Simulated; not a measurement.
# CH6GaSi2+: where a starting geometry ends

The starting geometry of this gas-phase singlet was optimised with GFN2-xTB.

```yaml
atoms:
  - { symbol: C, position_ang: [-1.1460, -0.8629, 0.5851] }
  - { symbol: Ga, position_ang: [-0.1013, -2.4528, 1.8971] }
  - { symbol: Si, position_ang: [-2.1299, 1.8455, -1.2993] }
  - { symbol: Si, position_ang: [-0.4650, 0.7704, -0.0170] }
  - { symbol: H, position_ang: [-3.2905, 2.6159, -0.8333] }
  - { symbol: H, position_ang: [-2.4751, 1.6407, -2.7119] }
  - { symbol: H, position_ang: [0.6734, 0.6291, -0.9440] }
  - { symbol: H, position_ang: [-1.4472, -1.4784, -0.2759] }
  - { symbol: H, position_ang: [-2.0617, -0.6894, 1.1701] }
  - { symbol: H, position_ang: [-0.1668, 1.7224, 1.0690] }
```

Question: Where would you expect an optimisation with PBE0-D3(BJ)/pcseg-1 to take it?

Answer: A new bond forms, giving a structure given below by its coordinates. Contacts that close: C1–Si3 (3.44 → 1.94 Å).

The energy falls by 1.15 eV over 13 steps:

```
step  E − E(last) (eV)
   1             1.155
   2             0.946
   4             0.727
   5             0.517
   6             0.315
   8             0.101
   9             0.032
  10             0.004
  12             0.000
  13             0.000
```

Final geometry (Å):

| atom | x (Å) | y (Å) | z (Å) |
| --- | --- | --- | --- |
| C | -1.6885 | -0.3035 | 0.0499 |
| Ga | -0.0915 | -1.5890 | 1.4211 |
| Si | -2.1948 | 1.2472 | -1.0034 |
| Si | -0.1885 | 0.9970 | -0.0195 |
| H | -3.1916 | 2.1226 | -0.3497 |
| H | -2.3007 | 0.9836 | -2.4548 |
| H | 0.9775 | 0.3847 | -0.7106 |
| H | -1.7004 | -1.2088 | -0.5753 |
| H | -2.3384 | -0.3918 | 0.9333 |
| H | 0.1067 | 1.4987 | 1.3492 |

No frequencies were run, so the end isn't proven a minimum. Run with an electronic-structure code, 2.3 min on 2 threads of AMD EPYC (Zen 3), on a shared host.
